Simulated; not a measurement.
Born–Oppenheimer molecular dynamics of C2H8AlF (12 atoms, charge 0, multiplicity 1). It starts at the highest image of a converged band, a first-order saddle point between two minima.

The calculation used an electronic-structure code, RKS LDA/6-31G*.

```
ensemble                      : NVE (velocity Verlet)
time step                     : 0.5 fs
steps asked                   : 200
starting velocities drawn for : 100 K
seed                          : 8157
```

First frame:

```xyz
12
Properties=species:S:1:pos:R:3
Al -0.023 -0.318 0.064
C -0.125 -0.118 2.135
H -1.183 -0.068 2.449
H 0.457 -0.608 2.938
H 0.285 0.915 2.097
F 1.437 0.249 -0.487
C -1.706 0.004 -0.820
H -2.515 -0.590 -0.358
H -1.990 1.071 -0.754
H -1.659 -0.262 -1.891
H 0.172 -2.032 0.486
H 0.098 -1.389 1.347
```

What does the run give?

The run went to its last step.

- steps done: 200
- time covered: 100 fs
- mean temperature over the second half: 482 K
- spread of the potential energy over the second half: 6.3 meV per atom
- mean potential energy of the second half above the start: -41.1 meV per atom

The conserved energy stayed within 0.033 meV per atom of its start (net change 0.026 meV per atom), so the integration is sound. The kinetic energy rose, since the run started high on the potential surface and went downhill. It ends in pieces (C2H6AlF + H2), so much of that is their flight and rotation, not heat. A run of 0.1 ps of so small a system gives no equilibrium averages. The orbitals stay closed-shell, which can raise the energy where a bond breaks towards radicals; this wasn't checked here.

What happens to the structure?

Between its relaxed ends the band would form Al1–H11, C2–H12 and break Al1–C2, H11–H12. These pairs go: Al1–H11 1.78 → 6.13 Å, C2–H12 1.51 → 7.16 Å, Al1–C2 2.08 → 1.94 Å, H11–H12 1.08 → 0.78 Å. In the last frame they stand as before the step (other bonds may differ from the relaxed reactants and products). Also parted: Al1–H12 1.68 → 6.72 Å. It ends as C2H6AlF + H2. Pairs count as bonded within 1.25 times the sum of covalent radii (0.12 Å more for H–H). The details hang on the random start.

How do temperature and energy run in time?


| time (fs) | T (K) | potential energy less start (eV) | conserved less start (meV/atom) |
| --- | --- | --- | --- |
| 0 | 100 | 0.000 | 0.00 |
| 8 | 50 | 0.066 | 0.03 |
| 16 | 190 | -0.116 | 0.02 |
| 24 | 511 | -0.531 | 0.01 |
| 32 | 535 | -0.562 | 0.01 |
| 40 | 515 | -0.536 | 0.02 |
| 48 | 578 | -0.618 | 0.01 |
| 56 | 568 | -0.605 | 0.01 |
| 64 | 519 | -0.541 | 0.01 |
| 72 | 476 | -0.486 | 0.01 |
| 80 | 440 | -0.439 | 0.02 |
| 88 | 440 | -0.440 | 0.02 |
| 96 | 423 | -0.418 | 0.01 |

Run time: 5.5 min on 1 thread of Arm Neoverse V2 (shared host), peak memory 0.11 GiB.
